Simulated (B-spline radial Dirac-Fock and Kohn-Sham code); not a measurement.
Auger decay of the 2p1/2 hole in Cm⁷⁺

System: curium as Cm⁷⁺, configuration [Xe] 4f14 5d10 5f5 6s2 6p4.

Method: a relativistic independent-particle model: LDA orbitals of the hole state, radiative multipoles to third order, Auger rates from the Coulomb interaction with a continuum orbital, Dirac-Fock energies. Computed with a radial finite-basis atomic code. Kinetic energies are configuration averages from the vacuum level; the two-hole energies are estimated from single-hole states.

```csv
transition,kinetic energy (eV),width (meV),share (%)
L2-L3M4,194.7,1360,24.0
L2-L3M5,422.4,301,5.3
L2-L3N2,2999.0,259,4.6
L2-L3N4,3590.0,273,4.8
L2-M1M2,11158.1,151,2.7
L2-M2M2,11533.0,148,2.6
L2-M2M3,12651.1,354,6.3
L2-M2M4,13271.0,156,2.8
L2-M2M5,13475.7,222,3.9
L2-M3M4,14368.5,181,3.2
L2-M4M4,14976.6,127,2.2
L2-M4M5,15191.8,510,9.0
L2-M2N2,16032.7,65.2,1.2
L2-M2N3,16330.7,91.7,1.6
L2-M4N5,18392.8,118,2.1
L2-M5N4,18553.0,86.6,1.5
```

Coster-Kronig rates are the weakest part of this model and often come out 1.5 to 2.5 times too large. The listed channels hold 78 % of the non-radiative rate. Summed by principal shells, of 5.67 eV in all: LMM 34.1 %, LLM 29.4 %, LMN 15.2 %, LLN 12.4 %, LMO 3.3 %, LLO 2.7 %.
